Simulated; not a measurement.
The numbers below are computed, except where a source is named.
Spin polarisation of the 6d3 shell in the seaborgium ion Sg+. Start: [Rn] 5f14 6d(up 1.5, down 1.5) 7s2; electrons of 6d are moved from spin down to spin up, other shells keep equal spins. Code: a radial shooting solver on a logarithmic mesh with Libxc functionals. Model: scalar-relativistic Kohn-Sham, PBE, spin-polarised, spherical densities, point nucleus.

moment (Bohr magnetons)  E - E(0) (eV)  e(6d up) (eV)  e(6d down) (eV)  7s down minus up (eV)  5f down minus up (eV)
0                                0.000        -11.807          -11.807                  0.000                  0.000
0.75                            -0.083        -12.018          -11.575                  0.379                  0.080
1.5                             -0.332        -12.207          -11.321                  0.761                  0.161
2.25                            -0.748        -12.377          -11.044                  1.145                  0.242
3                               -1.331        -12.525          -10.745                  1.532                  0.323

At moment 3 the spin-polarisation energy is -1.331 eV and the 6d exchange splitting 1.780 eV, that is 0.593 eV per Bohr magneton; E = -I m^2/4 would give I = 0.592 eV.

Time and hardware: 5 timed runs behind this took 0.4 to 0.44 s of wall time each (median 0.42 s), on one thread (processor not recorded).
